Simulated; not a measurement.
`O[SiH](Cl)/C=C\[Si](O)(O)Cl`. Total charge 0; spin multiplicity 1.

```xyz
15

O     0.184    1.913   -0.580
Si    1.403    0.984   -1.173
Cl    3.226    1.777   -0.662
C     1.363   -0.748   -0.512
C     0.397   -1.307    0.225
Si   -1.204   -0.568    0.799
O    -2.099    0.195   -0.321
O    -2.053   -1.813    1.400
Cl   -0.786    0.788    2.324
H     0.189    2.096    0.367
H     1.272    1.041   -2.641
H     2.234   -1.357   -0.757
H     0.535   -2.343    0.542
H    -1.699    0.997   -0.679
H    -2.961   -1.657    1.668
```

Q: Give the diagnostics of a CCSD(T)/def2-TZVPP run (frozen core, the Gaussian-basis code of the program). (An estimate is asked.)

A: the program gave: T1 = 0.0113, largest single amplitude 0.011, largest double 0.087, (T) share of the correlation energy 4.0 %, 9 CCSD cycles. The RHF solution is unstable towards an unrestricted one. T1 lies under the customary mark of 0.02 for closed shells.
